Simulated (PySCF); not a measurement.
**Electronic absorption of C2H10FNSi2**

C2H10FNSi2.
SMILES: `NCC[SiH2][SiH2]F`

Level of theory: TDDFT CAM-B3LYP/def2-SVPD, vertical, gas phase, core orbitals frozen in the response in PySCF. Geometry: GFN2-xTB, one conformer, isolated molecule. Torsions of this conformer, `[NH2:1][CH2:2][CH2:3][SiH2:4][SiH2:5][F:6]`: N1–C2–C3–Si4 -57°, C2–C3–Si4–Si5 34°, C3–Si4–Si5–F6 174°, H–N1–C2–C3 174°, H–N1–C2–C3 -66°.

```json
{"state": "S1", "E (eV)": "6.76", "E (kJ/mol)": "652", "λ (nm)": "183.4", "f": "0.042", "main configurations (H = HOMO, L = LUMO)": "H→L (77%), H-1→L (10%)"}
{"state": "S2", "E (eV)": "7.08", "E (kJ/mol)": "684", "λ (nm)": "175.0", "f": "0.024", "main configurations (H = HOMO, L = LUMO)": "H→L+2 (75%), H→L+1 (13%)"}
{"state": "S3", "E (eV)": "7.14", "E (kJ/mol)": "689", "λ (nm)": "173.7", "f": "0.039", "main configurations (H = HOMO, L = LUMO)": "H→L+1 (40%), H-1→L (29%), H→L+2 (13%)"}
{"state": "S4", "E (eV)": "7.60", "E (kJ/mol)": "733", "λ (nm)": "163.2", "f": "0.052", "main configurations (H = HOMO, L = LUMO)": "H→L+3 (38%), H-1→L+1 (13%), H-1→L (11%)"}
{"state": "S5", "E (eV)": "7.78", "E (kJ/mol)": "750", "λ (nm)": "159.4", "f": "0.027", "main configurations (H = HOMO, L = LUMO)": "H-1→L (25%), H→L+1 (23%), H-1→L+1 (20%)"}
{"state": "S6", "E (eV)": "7.84", "E (kJ/mol)": "757", "λ (nm)": "158.1", "f": "0.013", "main configurations (H = HOMO, L = LUMO)": "H-1→L+2 (69%)"}
{"state": "S7", "E (eV)": "7.99", "E (kJ/mol)": "771", "λ (nm)": "155.1", "f": "0.032", "main configurations (H = HOMO, L = LUMO)": "H-2→L (41%), H→L+3 (11%), H-3→L (10%)"}
{"state": "S8", "E (eV)": "8.05", "E (kJ/mol)": "777", "λ (nm)": "154.0", "f": "0.0084", "main configurations (H = HOMO, L = LUMO)": "H→L+4 (61%), H-1→L+4 (18%)"}
```

Triplets, Tamm–Dancoff:

| state | E (eV) | λ (nm) | main configurations (H = HOMO, L = LUMO) |
| --- | --- | --- | --- |
| T1 | 6.19 | 200.2 | H→L+2 (64%), H-1→L+2 (12%) |
| T2 | 6.24 | 198.8 | H→L (48%), H→L+1 (20%) |
| T3 | 6.60 | 187.8 | H-1→L (36%), H→L+1 (29%), H→L (19%) |

The lowest singlet comes at 183 nm (652 kJ/mol) in the vacuum ultraviolet; it is of moderate strength; its leading configuration is HOMO→LUMO (77%). The strongest level in the table is S4 at 7.60 eV (163 nm, f = 0.052). Löwdin shares by element: HOMO silicon 39%, nitrogen 20%, carbon 10% or more (atoms not listed hold the other 31%); LUMO carbon 25%, silicon 12% or more, hydrogen 9% or more (atoms not listed hold the other 54%). The listed states span 1.29 eV, and the widest gap between neighbours is 0.46 eV (S3 to S4). Weighted by f, the mean energy of these states is 7.43 eV. Of the 8 states listed, 7 reach f = 0.01 and none stays under 0.0005. The window holds the lowest 8 singlets.

Without π bonds the low states are Rydberg-like; a valence basis with one diffuse set may place them up to an eV too high.

Run time: the TDDFT CAM-B3LYP/def2-SVPD run behind this (16 atoms in its input) took 50 s of wall time on one thread of Arm Neoverse V1, with a peak memory of 0.96 GiB. The host was shared with other jobs, which can slow a run.
